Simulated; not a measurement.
Results of a calculation; reference values are marked as such.
The uranium ion U4+, 88 electrons, occupied as [Xe] 4f14 5d10 5f2 6s1.75 6p6 6f0.25 (fractional occupations, a model configuration).

Level of theory: Dirac Kohn-Sham, PBEsol, spin-unpolarised, spherical densities, point nucleus; open shells fill j = l - 1/2 first (a radial shooting solver on a logarithmic mesh with Libxc functionals).

Energy parts (hartree):
part                       energy
total                 -28072.8292
kinetic                34451.8447
electron-nucleus      -72394.4871
Hartree                10340.1960
exchange-correlation    -470.3828

Orbitals (lengths in bohr, moments of r in powers of bohr; <r^-3> diverges for s and p1/2; r(90%) holds 90 % of the orbital's charge):
orbital  occ.  eigenvalue (hartree)  <r^-3>  r(90%)       <r^4>      <r^2>
1s1/2       2             -4256.991       -  0.0253   1.955e-07  0.0002614
2s1/2       2             -796.2251       -  0.0894  0.00002655   0.003854
2p1/2       2             -767.6704       -  0.0775  0.00001521   0.002657
2p3/2       4             -627.0005   35320  0.0910  0.00002873   0.003823
3s1/2       2             -202.0909       -   0.217   0.0009451    0.02494
3p1/2       2             -189.1517       -   0.209   0.0008024    0.02241
3p3/2       4             -156.7407    8758   0.235    0.001276    0.02854
3d3/2       4             -136.3182    1559   0.210   0.0008075    0.02142
3d5/2       6             -129.7450    1200   0.217   0.0009221    0.02305
4s1/2       2             -52.58675       -   0.458     0.01921     0.1157
4p1/2       2             -46.76748       -   0.462     0.01958     0.1155
4p3/2       4             -38.31332    2309   0.513     0.02988     0.1431
4d3/2       4             -29.06522   385.5   0.521     0.03139     0.1426
4d5/2       6             -27.51122   288.7   0.537     0.03528     0.1514
4f5/2       6             -15.35658   71.18   0.546     0.03775     0.1452
4f7/2       8             -14.95168   66.61   0.554     0.03995     0.1496
5s1/2       2             -12.83476       -   0.942      0.3472     0.4976
5p1/2       2             -10.57666       -   0.988      0.4178     0.5411
5p3/2       4              -8.56881   546.7    1.10      0.6417     0.6704
5d3/2       4              -5.26668   75.53    1.26       1.084     0.8486
5d5/2       6              -4.96741   55.84    1.30       1.229     0.9034
5f5/2       2              -1.53634   6.717    2.04       7.480      2.021
5f7/2       0              -1.49997   6.184    2.08       8.076      2.100
6s1/2    1.75              -3.14438       -    2.03       7.503      2.310
6p1/2       2              -2.46391       -    2.25       11.23      2.803
6p3/2       4              -2.09400   99.39    2.52       17.53      3.508
6f5/2    0.25              -0.59197  0.7416    5.90       510.6      18.73
6f7/2       0              -0.58790  0.7059    5.95       528.5      19.07

The highest occupied level is 6f5/2 at -16.108 eV. The configuration is held as typed, so some empty levels lie below it. Summed over all electrons, <r^2> = 51.02 bohr^2, which gives a Langevin (diamagnetic) susceptibility term of -40.4 x 10^-6 cm^3/mol. The density falls to 0.001 e/bohr^3 at r = 3.60 bohr.

Cost: the run behind this took 0.25 s of wall time on one thread (processor not recorded).
